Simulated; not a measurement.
Species: C₅H₁₀Si, charge 0, multiplicity 1. SMILES: CC1=CC[SiH2]C1

Atoms: C1, C2, C3, C4, Si5, C6, H7, H8, H9, H10, H11, H12, H13, H14, H15, H16. Bonds: C1-C2, C1-H7, C1-H8, C1-H9, C2-C3, C2-C6, C3-C4, C3-H10, C4-Si5, C4-H11, C4-H12, Si5-C6, Si5-H13, Si5-H14, C6-H15, C6-H16.

Optimised bond lengths (Å) and angles (degrees) at several levels: HF/def2-TZVP with the program; SVWN5/def2-TZVP with the program; PBE/def2-TZVP with the program; r2SCAN/def2-TZVP with the program; B3LYP-D3(BJ)/def2-TZVP with the program; PBE0/def2-TZVP with the program; wB97X-V/def2-TZVP with the program.

```json
[
 {"coordinate": "C1-C2", "HF/def2-TZVP": "1.502", "SVWN5/def2-TZVP": "1.479", "PBE/def2-TZVP": "1.500", "r2SCAN/def2-TZVP": "1.495", "B3LYP-D3(BJ)/def2-TZVP": "…", "PBE0/def2-TZVP": "1.493", "wB97X-V/def2-TZVP": "1.502"},
 {"coordinate": "C1-H7", "HF/def2-TZVP": "1.086", "SVWN5/def2-TZVP": "1.105", "PBE/def2-TZVP": "1.103", "r2SCAN/def2-TZVP": "1.096", "B3LYP-D3(BJ)/def2-TZVP": "…", "PBE0/def2-TZVP": "1.095", "wB97X-V/def2-TZVP": "1.096"},
 {"coordinate": "C1-H9", "HF/def2-TZVP": "1.083", "SVWN5/def2-TZVP": "1.101", "PBE/def2-TZVP": "1.099", "r2SCAN/def2-TZVP": "1.092", "B3LYP-D3(BJ)/def2-TZVP": "…", "PBE0/def2-TZVP": "1.091", "wB97X-V/def2-TZVP": "1.093"},
 {"coordinate": "C2-C3", "HF/def2-TZVP": "1.323", "SVWN5/def2-TZVP": "1.339", "PBE/def2-TZVP": "1.347", "r2SCAN/def2-TZVP": "1.340", "B3LYP-D3(BJ)/def2-TZVP": "…", "PBE0/def2-TZVP": "1.336", "wB97X-V/def2-TZVP": "1.336"},
 {"coordinate": "C2-C6", "HF/def2-TZVP": "1.519", "SVWN5/def2-TZVP": "1.499", "PBE/def2-TZVP": "1.519", "r2SCAN/def2-TZVP": "1.515", "B3LYP-D3(BJ)/def2-TZVP": "…", "PBE0/def2-TZVP": "1.511", "wB97X-V/def2-TZVP": "1.519"},
 {"coordinate": "C3-C4", "HF/def2-TZVP": "1.514", "SVWN5/def2-TZVP": "1.491", "PBE/def2-TZVP": "1.510", "r2SCAN/def2-TZVP": "1.508", "B3LYP-D3(BJ)/def2-TZVP": "…", "PBE0/def2-TZVP": "1.504", "wB97X-V/def2-TZVP": "1.514"},
 {"coordinate": "C3-H10", "HF/def2-TZVP": "1.078", "SVWN5/def2-TZVP": "1.099", "PBE/def2-TZVP": "1.096", "r2SCAN/def2-TZVP": "1.089", "B3LYP-D3(BJ)/def2-TZVP": "…", "PBE0/def2-TZVP": "1.088", "wB97X-V/def2-TZVP": "1.089"},
 {"coordinate": "C4-Si5", "HF/def2-TZVP": "1.892", "SVWN5/def2-TZVP": "1.882", "PBE/def2-TZVP": "1.903", "r2SCAN/def2-TZVP": "1.892", "B3LYP-D3(BJ)/def2-TZVP": "…", "PBE0/def2-TZVP": "1.890", "wB97X-V/def2-TZVP": "1.891"},
 {"coordinate": "C2-C1-H7", "HF/def2-TZVP": "110.6", "SVWN5/def2-TZVP": "111.0", "PBE/def2-TZVP": "111.0", "r2SCAN/def2-TZVP": "110.8", "B3LYP-D3(BJ)/def2-TZVP": "110.8", "PBE0/def2-TZVP": "110.8", "wB97X-V/def2-TZVP": "110.6"},
 {"coordinate": "C2-C1-H9", "HF/def2-TZVP": "111.7", "SVWN5/def2-TZVP": "111.9", "PBE/def2-TZVP": "111.9", "r2SCAN/def2-TZVP": "111.9", "B3LYP-D3(BJ)/def2-TZVP": "111.8", "PBE0/def2-TZVP": "111.8", "wB97X-V/def2-TZVP": "111.7"}
]
```

Problem. Some entries are withheld; supply them.

Solution. 
- C1-C2, B3LYP-D3(BJ)/def2-TZVP: 1.498
- C1-H7, B3LYP-D3(BJ)/def2-TZVP: 1.094
- C1-H9, B3LYP-D3(BJ)/def2-TZVP: 1.090
- C2-C3, B3LYP-D3(BJ)/def2-TZVP: 1.337
- C2-C6, B3LYP-D3(BJ)/def2-TZVP: 1.518
- C3-C4, B3LYP-D3(BJ)/def2-TZVP: 1.511
- C3-H10, B3LYP-D3(BJ)/def2-TZVP: 1.086
- C4-Si5, B3LYP-D3(BJ)/def2-TZVP: 1.895
